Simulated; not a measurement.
**Molecular dynamics of C4H12FGa**

Input:

```yaml
crystal:
  periodic: [false, false, false]
  atoms:
    - { symbol: Ga, position_ang: [-0.039284, -0.189446, -0.123409] }
    - { symbol: C, position_ang: [-0.174241, 0.386254, 1.960931] }
    - { symbol: H, position_ang: [-1.244381, 0.56521, 2.181847] }
    - { symbol: H, position_ang: [0.293149, -0.000585, 2.896123] }
    - { symbol: H, position_ang: [0.333021, 1.364446, 1.812549] }
    - { symbol: C, position_ang: [1.71961, 0.245209, -0.935103] }
    - { symbol: H, position_ang: [1.879184, -0.49491, -1.750166] }
    - { symbol: H, position_ang: [1.62324, 1.228752, -1.446337] }
    - { symbol: C, position_ang: [2.901767, 0.244075, 0.040858] }
    - { symbol: H, position_ang: [3.865213, 0.465553, -0.466807] }
    - { symbol: H, position_ang: [2.778725, 1.003324, 0.841772] }
    - { symbol: H, position_ang: [3.015647, -0.738013, 0.544446] }
    - { symbol: C, position_ang: [-1.850186, -0.315177, -0.901966] }
    - { symbol: H, position_ang: [-2.488164, -0.974652, -0.281147] }
    - { symbol: H, position_ang: [-2.320725, 0.689411, -0.931853] }
    - { symbol: H, position_ang: [-1.827549, -0.711795, -1.936278] }
    - { symbol: F, position_ang: [0.316495, -1.958962, 0.979239] }
    - { symbol: H, position_ang: [0.14668, -1.034591, 1.580999] }
basis:
  gaussian: { orbitals: def2-SVP }
hamiltonian:
  xc: pbe
md:
  timestep: 0.5
  n_steps: 200
  ensemble: nve
  temperature: 300.0
  initial_velocities: maxwell_boltzmann
  seed: 5553
```

Run as:

```bash
$ dft run input.yaml --threads 4 --pin off --max-ram 5120MiB --backend cpu --events-out ev --progress --plain --runs-dir out
```

It starts at the highest image of a converged band. Of that band: A structure lower than the last end lies on the path between it and the top, so the climb from that side starts below the end, which may itself be a saddle point or a shallow side well. Neighbouring images differ by up to 1.3 eV, so the band resolves the path poorly. A vibrational analysis at the climbing image gives one clearly imaginary mode, 574i cm⁻¹: a first-order saddle point.

Output, in part (one step line in 3, the closing report, with atoms numbered from 0):

```
md step     0: t =     0.00 fs  T =   300.0 K  F+E_penalty+E_count = -59410.00941427 eV  E_kin = 0.620448 eV  conserved = -59409.38896627 eV  (31 SCF iters)
md step     3: t =     1.50 fs  T =   262.0 K  F+E_penalty+E_count = -59409.92980583 eV  E_kin = 0.541794 eV  conserved = -59409.38801133 eV  (31 SCF iters)
md step     6: t =     3.00 fs  T =   198.7 K  F+E_penalty+E_count = -59409.79794781 eV  E_kin = 0.410873 eV  conserved = -59409.38707440 eV  (31 SCF iters)
md step     9: t =     4.50 fs  T =   167.2 K  F+E_penalty+E_count = -59409.73311778 eV  E_kin = 0.345754 eV  conserved = -59409.38736368 eV  (32 SCF iters)
md step    12: t =     6.00 fs  T =   155.6 K  F+E_penalty+E_count = -59409.70952085 eV  E_kin = 0.321791 eV  conserved = -59409.38772981 eV  (32 SCF iters)
md step    15: t =     7.50 fs  T =   145.3 K  F+E_penalty+E_count = -59409.68788915 eV  E_kin = 0.300526 eV  conserved = -59409.38736333 eV  (31 SCF iters)
md step    18: t =     9.00 fs  T =   154.5 K  F+E_penalty+E_count = -59409.70716958 eV  E_kin = 0.319563 eV  conserved = -59409.38760676 eV  (30 SCF iters)
md step    21: t =    10.50 fs  T =   176.0 K  F+E_penalty+E_count = -59409.75179320 eV  E_kin = 0.363928 eV  conserved = -59409.38786486 eV  (30 SCF iters)
md step    24: t =    12.00 fs  T =   194.5 K  F+E_penalty+E_count = -59409.79029967 eV  E_kin = 0.402304 eV  conserved = -59409.38799564 eV  (30 SCF iters)
md step    27: t =    13.50 fs  T =   201.9 K  F+E_penalty+E_count = -59409.80553768 eV  E_kin = 0.417634 eV  conserved = -59409.38790402 eV  (30 SCF iters)
md step    30: t =    15.00 fs  T =   199.6 K  F+E_penalty+E_count = -59409.80063403 eV  E_kin = 0.412882 eV  conserved = -59409.38775187 eV  (31 SCF iters)
md step    33: t =    16.50 fs  T =   189.3 K  F+E_penalty+E_count = -59409.77958239 eV  E_kin = 0.391560 eV  conserved = -59409.38802194 eV  (31 SCF iters)
md step    36: t =    18.00 fs  T =   158.7 K  F+E_penalty+E_count = -59409.71569843 eV  E_kin = 0.328207 eV  conserved = -59409.38749107 eV  (31 SCF iters)
md step    39: t =    19.50 fs  T =   140.3 K  F+E_penalty+E_count = -59409.67706823 eV  E_kin = 0.290221 eV  conserved = -59409.38684736 eV  (31 SCF iters)
md step    42: t =    21.00 fs  T =   166.3 K  F+E_penalty+E_count = -59409.73177503 eV  E_kin = 0.344006 eV  conserved = -59409.38776857 eV  (31 SCF iters)
md step    45: t =    22.50 fs  T =   187.2 K  F+E_penalty+E_count = -59409.77552860 eV  E_kin = 0.387210 eV  conserved = -59409.38831859 eV  (32 SCF iters)
md step    48: t =    24.00 fs  T =   171.1 K  F+E_penalty+E_count = -59409.74133292 eV  E_kin = 0.353813 eV  conserved = -59409.38752003 eV  (32 SCF iters)
md step    51: t =    25.50 fs  T =   161.6 K  F+E_penalty+E_count = -59409.72142170 eV  E_kin = 0.334310 eV  conserved = -59409.38711188 eV  (31 SCF iters)
md step    54: t =    27.00 fs  T =   183.3 K  F+E_penalty+E_count = -59409.76676417 eV  E_kin = 0.379009 eV  conserved = -59409.38775478 eV  (31 SCF iters)
md step    57: t =    28.50 fs  T =   202.1 K  F+E_penalty+E_count = -59409.80591363 eV  E_kin = 0.418009 eV  conserved = -59409.38790452 eV  (31 SCF iters)
md step    60: t =    30.00 fs  T =   211.1 K  F+E_penalty+E_count = -59409.82378073 eV  E_kin = 0.436652 eV  conserved = -59409.38712903 eV  (31 SCF iters)
md step    63: t =    31.50 fs  T =   249.7 K  F+E_penalty+E_count = -59409.90386639 eV  E_kin = 0.516464 eV  conserved = -59409.38740253 eV  (31 SCF iters)
md step    66: t =    33.00 fs  T =   303.6 K  F+E_penalty+E_count = -59410.01607777 eV  E_kin = 0.627822 eV  conserved = -59409.38825613 eV  (31 SCF iters)
md step    69: t =    34.50 fs  T =   329.4 K  F+E_penalty+E_count = -59410.06915259 eV  E_kin = 0.681293 eV  conserved = -59409.38785935 eV  (31 SCF iters)
md step    72: t =    36.00 fs  T =   350.7 K  F+E_penalty+E_count = -59410.11265875 eV  E_kin = 0.725364 eV  conserved = -59409.38729428 eV  (31 SCF iters)
md step    75: t =    37.50 fs  T =   397.6 K  F+E_penalty+E_count = -59410.21041677 eV  E_kin = 0.822344 eV  conserved = -59409.38807264 eV  (31 SCF iters)
md step    78: t =    39.00 fs  T =   427.8 K  F+E_penalty+E_count = -59410.27335335 eV  E_kin = 0.884773 eV  conserved = -59409.38858019 eV  (32 SCF iters)
md step    81: t =    40.50 fs  T =   414.2 K  F+E_penalty+E_count = -59410.24413476 eV  E_kin = 0.856554 eV  conserved = -59409.38758053 eV  (32 SCF iters)
md step    84: t =    42.00 fs  T =   412.4 K  F+E_penalty+E_count = -59410.23988300 eV  E_kin = 0.852907 eV  conserved = -59409.38697578 eV  (31 SCF iters)
md step    87: t =    43.50 fs  T =   458.9 K  F+E_penalty+E_count = -59410.33667411 eV  E_kin = 0.949048 eV  conserved = -59409.38762580 eV  (31 SCF iters)
md step    90: t =    45.00 fs  T =   517.8 K  F+E_penalty+E_count = -59410.45903652 eV  E_kin = 1.070874 eV  conserved = -59409.38816245 eV  (31 SCF iters)
md step    93: t =    46.50 fs  T =   555.2 K  F+E_penalty+E_count = -59410.53616483 eV  E_kin = 1.148254 eV  conserved = -59409.38791084 eV  (31 SCF iters)
md step    96: t =    48.00 fs  T =   583.6 K  F+E_penalty+E_count = -59410.59455325 eV  E_kin = 1.206942 eV  conserved = -59409.38761158 eV  (31 SCF iters)
md step    99: t =    49.50 fs  T =   615.2 K  F+E_penalty+E_count = -59410.66054169 eV  E_kin = 1.272319 eV  conserved = -59409.38822220 eV  (31 SCF iters)
md step   102: t =    51.00 fs  T =   621.8 K  F+E_penalty+E_count = -59410.67401909 eV  E_kin = 1.286050 eV  conserved = -59409.38796890 eV  (31 SCF iters)
md step   105: t =    52.50 fs  T =   619.1 K  F+E_penalty+E_count = -59410.66763137 eV  E_kin = 1.280410 eV  conserved = -59409.38722107 eV  (31 SCF iters)
md step   108: t =    54.00 fs  T =   647.8 K  F+E_penalty+E_count = -59410.72743900 eV  E_kin = 1.339828 eV  conserved = -59409.38761103 eV  (31 SCF iters)
md step   111: t =    55.50 fs  T =   687.8 K  F+E_penalty+E_count = -59410.81074490 eV  E_kin = 1.422393 eV  conserved = -59409.38835204 eV  (32 SCF iters)
md step   114: t =    57.00 fs  T =   695.5 K  F+E_penalty+E_count = -59410.82673032 eV  E_kin = 1.438433 eV  conserved = -59409.38829781 eV  (32 SCF iters)
md step   117: t =    58.50 fs  T =   676.7 K  F+E_penalty+E_count = -59410.78712544 eV  E_kin = 1.399518 eV  conserved = -59409.38760767 eV  (31 SCF iters)
md step   120: t =    60.00 fs  T =   665.3 K  F+E_penalty+E_count = -59410.76401066 eV  E_kin = 1.375867 eV  conserved = -59409.38814385 eV  (31 SCF iters)
md step   123: t =    61.50 fs  T =   636.5 K  F+E_penalty+E_count = -59410.70459788 eV  E_kin = 1.316375 eV  conserved = -59409.38822325 eV  (32 SCF iters)
md step   126: t =    63.00 fs  T =   587.7 K  F+E_penalty+E_count = -59410.60263831 eV  E_kin = 1.215397 eV  conserved = -59409.38724107 eV  (32 SCF iters)
md step   129: t =    64.50 fs  T =   571.9 K  F+E_penalty+E_count = -59410.56998219 eV  E_kin = 1.182851 eV  conserved = -59409.38713100 eV  (32 SCF iters)
md step   132: t =    66.00 fs  T =   599.8 K  F+E_penalty+E_count = -59410.62816351 eV  E_kin = 1.240546 eV  conserved = -59409.38761710 eV  (31 SCF iters)
md step   135: t =    67.50 fs  T =   641.1 K  F+E_penalty+E_count = -59410.71376964 eV  E_kin = 1.325823 eV  conserved = -59409.38794670 eV  (31 SCF iters)
md step   138: t =    69.00 fs  T =   677.2 K  F+E_penalty+E_count = -59410.78820306 eV  E_kin = 1.400578 eV  conserved = -59409.38762501 eV  (32 SCF iters)
md step   141: t =    70.50 fs  T =   720.6 K  F+E_penalty+E_count = -59410.87821314 eV  E_kin = 1.490262 eV  conserved = -59409.38795124 eV  (31 SCF iters)
md step   144: t =    72.00 fs  T =   752.3 K  F+E_penalty+E_count = -59410.94418654 eV  E_kin = 1.555808 eV  conserved = -59409.38837826 eV  (31 SCF iters)
md step   147: t =    73.50 fs  T =   749.5 K  F+E_penalty+E_count = -59410.93801124 eV  E_kin = 1.550188 eV  conserved = -59409.38782313 eV  (32 SCF iters)
md step   150: t =    75.00 fs  T =   740.6 K  F+E_penalty+E_count = -59410.91916379 eV  E_kin = 1.531653 eV  conserved = -59409.38751122 eV  (32 SCF iters)
md step   153: t =    76.50 fs  T =   746.4 K  F+E_penalty+E_count = -59410.93139017 eV  E_kin = 1.543771 eV  conserved = -59409.38761934 eV  (32 SCF iters)
md step   156: t =    78.00 fs  T =   761.1 K  F+E_penalty+E_count = -59410.96192323 eV  E_kin = 1.574076 eV  conserved = -59409.38784678 eV  (32 SCF iters)
md step   159: t =    79.50 fs  T =   772.4 K  F+E_penalty+E_count = -59410.98516433 eV  E_kin = 1.597448 eV  conserved = -59409.38771647 eV  (32 SCF iters)
md step   162: t =    81.00 fs  T =   783.9 K  F+E_penalty+E_count = -59411.00911620 eV  E_kin = 1.621218 eV  conserved = -59409.38789851 eV  (32 SCF iters)
md step   165: t =    82.50 fs  T =   782.5 K  F+E_penalty+E_count = -59411.00659174 eV  E_kin = 1.618282 eV  conserved = -59409.38831017 eV  (31 SCF iters)
md step   168: t =    84.00 fs  T =   748.3 K  F+E_penalty+E_count = -59410.93546640 eV  E_kin = 1.547684 eV  conserved = -59409.38778276 eV  (32 SCF iters)
md step   171: t =    85.50 fs  T =   708.3 K  F+E_penalty+E_count = -59410.85239187 eV  E_kin = 1.464847 eV  conserved = -59409.38754505 eV  (32 SCF iters)
md step   174: t =    87.00 fs  T =   678.4 K  F+E_penalty+E_count = -59410.79078166 eV  E_kin = 1.403085 eV  conserved = -59409.38769638 eV  (32 SCF iters)
md step   177: t =    88.50 fs  T =   654.6 K  F+E_penalty+E_count = -59410.74125211 eV  E_kin = 1.353778 eV  conserved = -59409.38747374 eV  (32 SCF iters)
md step   180: t =    90.00 fs  T =   648.2 K  F+E_penalty+E_count = -59410.72802475 eV  E_kin = 1.340618 eV  conserved = -59409.38740633 eV  (32 SCF iters)
md step   183: t =    91.50 fs  T =   664.0 K  F+E_penalty+E_count = -59410.76098071 eV  E_kin = 1.373315 eV  conserved = -59409.38766616 eV  (32 SCF iters)
md step   186: t =    93.00 fs  T =   683.5 K  F+E_penalty+E_count = -59410.80168246 eV  E_kin = 1.413578 eV  conserved = -59409.38810482 eV  (32 SCF iters)
md step   189: t =    94.50 fs  T =   683.6 K  F+E_penalty+E_count = -59410.80145438 eV  E_kin = 1.413715 eV  conserved = -59409.38773983 eV  (32 SCF iters)
md step   192: t =    96.00 fs  T =   681.4 K  F+E_penalty+E_count = -59410.79681493 eV  E_kin = 1.409222 eV  conserved = -59409.38759319 eV  (32 SCF iters)
md step   195: t =    97.50 fs  T =   685.2 K  F+E_penalty+E_count = -59410.80495831 eV  E_kin = 1.417066 eV  conserved = -59409.38789225 eV  (32 SCF iters)
md step   198: t =    99.00 fs  T =   682.4 K  F+E_penalty+E_count = -59410.79889813 eV  E_kin = 1.411308 eV  conserved = -59409.38759026 eV  (32 SCF iters)
md step   200: t =   100.00 fs  T =   684.0 K  F+E_penalty+E_count = -59410.80206669 eV  E_kin = 1.414640 eV  conserved = -59409.38742628 eV  (32 SCF iters)
Total energy: -59410.80211654 eV, -2183.3067076949 hartree
Atom 0 at     0.004951    -0.489908    -0.401454 Å, force    -0.623669    -1.394205     0.964150 eV/Å
Atom 1 at     0.008826     1.284667     3.599236 Å, force    -1.811952     0.706373    -1.126915 eV/Å
Atom 2 at    -0.830401     1.514679     4.301791 Å, force     0.550191     0.355277     0.011818 eV/Å
Atom 3 at     0.828574     2.007616     3.585047 Å, force     0.473417     0.041795     0.707961 eV/Å
Atom 4 at    -0.452824     1.465694     2.572851 Å, force     0.255824    -0.693997     0.612677 eV/Å
Atom 5 at     1.656536     0.556584    -0.820916 Å, force     0.015944    -0.197175     0.274558 eV/Å
Atom 6 at     1.886936     0.293305    -1.876509 Å, force    -0.004840    -0.077672    -0.047551 eV/Å
Atom 7 at     1.351946     1.621789    -0.864413 Å, force    -0.084312     0.095906     0.092496 eV/Å
Atom 8 at     2.893835     0.331468     0.059767 Å, force     0.068211    -0.148988    -0.047777 eV/Å
Atom 9 at     3.777055     0.866227    -0.349650 Å, force    -0.049344     0.257791     0.162031 eV/Å
Atom 10 at     2.763853     0.593941     1.142204 Å, force    -0.040841     0.017569    -0.464409 eV/Å
Atom 11 at     3.190160    -0.730686     0.017799 Å, force    -0.024606    -0.246379     0.170648 eV/Å
Atom 12 at    -1.915542    -0.149108    -1.000140 Å, force     1.639308    -0.628358    -1.286031 eV/Å
Atom 13 at    -2.437020     0.550985    -0.373391 Å, force    -0.586973     0.603947     0.699284 eV/Å
Atom 14 at    -1.882244     0.232116    -2.053856 Å, force     0.068460     0.185214     0.390174 eV/Å
Atom 15 at    -2.413517    -1.117545    -1.090873 Å, force    -0.390136    -0.392512     0.381485 eV/Å
Atom 16 at     0.125554    -2.109009     0.636816 Å, force     0.006342     1.943993    -1.230653 eV/Å
Atom 17 at     0.254055     0.239321     3.782618 Å, force     0.538977    -0.428580    -0.263946 eV/Å
Dipole moment:     0.033660     0.539841    -0.324804 e Å
```

The run went to its last step. The conserved energy stayed within 0.12 meV per atom of its start (net change 0.086 meV per atom), so the integration is sound. The kinetic energy rose, since the run started high on the potential surface and went downhill. It ends in pieces (C3H8FGa + CH4), so much of that is their flight and rotation, not heat. A run of 0.1 ps of so small a system gives no equilibrium averages. The orbitals stay closed-shell, which can raise the energy where a bond breaks towards radicals; this wasn't checked here.

Between its relaxed ends the band would form Ga1–F17, C2–H18 and break Ga1–C2, F17–H18. These pairs go: Ga1–F17 2.12 → 1.93 Å, C2–H18 1.51 → 1.09 Å, Ga1–C2 2.17 → 4.38 Å, F17–H18 1.12 → 3.93 Å. In the last frame they stand as after the step (other bonds may differ from the relaxed reactants and products). Also parted: Ga1–H18 1.91 → 4.25 Å. It ends as C3H8FGa + CH4. Pairs count as bonded within 1.25 times the sum of covalent radii (0.12 Å more for H–H).

Last frame:

```xyz
18
Properties=species:S:1:pos:R:3
Ga 0.005 -0.490 -0.402
C 0.009 1.285 3.599
H -0.830 1.515 4.302
H 0.829 2.008 3.585
H -0.453 1.466 2.573
C 1.657 0.557 -0.821
H 1.887 0.293 -1.877
H 1.352 1.622 -0.864
C 2.894 0.332 0.060
H 3.777 0.866 -0.350
H 2.764 0.594 1.142
H 3.190 -0.731 0.018
C -1.915 -0.149 -1.000
H -2.437 0.551 -0.373
H -1.882 0.232 -2.054
H -2.413 -1.117 -1.091
F 0.126 -2.109 0.637
H 0.254 0.239 3.783
```

Run time: 7.7 min on 4 threads of Arm Neoverse V2, with other jobs on the host, peak memory 0.24 GiB.
